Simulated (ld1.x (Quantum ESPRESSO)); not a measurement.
Building the ultrasoft potential for Ag (revPBE, scalar-relativistic).

```
Element                 : silver
Generator               : ld1.x (Quantum ESPRESSO) 7.5
Type                    : ultrasoft
Functional              : revPBE
Relativity              : scalar-relativistic
Frozen core             : [Kr]
Valence charge          : 11
Reference configuration : 4d10 5s0.5 5p0 (charge +0.5)
Partial waves           : 5s (bound): rcut 2.45, rcutus 2.75 bohr; 5s channel at 0.95 Ry: rcut 2.45, rcutus 2.75 bohr; 5p (bound, empty): rcut 3.50, rcutus 4.30 bohr; 5p channel at 1.45 Ry: rcut 3.50, rcutus 4.30 bohr; 4d (bound): rcut 1.80, rcutus 1.90 bohr; 4d channel at 0.4 Ry: rcut 1.80, rcutus 1.90 bohr
Local potential         : all-electron potential smoothed inside 1.55 bohr (lloc = -1)
Core correction         : Bessel-smoothed model core, default radius (core density twice the valence density)
Augmentation charge     : PSQ, radius 1.50 bohr
```

Task: Estimate the cutoffs (Ry, on a coarse ladder) from which the occupation-weighted sum of valence levels, in a spherical-Bessel basis at the reference potential, stays within 10 and 1 mRy of its value at 400 Ry.

Result: 30 Ry and 50 Ry.

Task: Does the potential have ghost states?

Result: Ghost state, extra bound levels that the all-electron valence spectrum of the same l lacks: s at -106.7 eV. A true bound ghost makes a file unfit for plane-wave use.

Task: Is the overlap operator S = 1 + Σ q|β⟩⟨β| positive definite (Bessel basis up to 400 Ry)?

Result: Yes: its lowest eigenvalue is 0.21 (s channel).

Task: Which valence shell sets the plane-wave cutoff?

Result: 4d: its level needs 30 Ry to come within 1 mRy, against 6 Ry for 5s.

Test run stopped at test 1 of 7 (negative rho).

The run behind this took 0.85 s of wall time on one thread (processor not recorded).
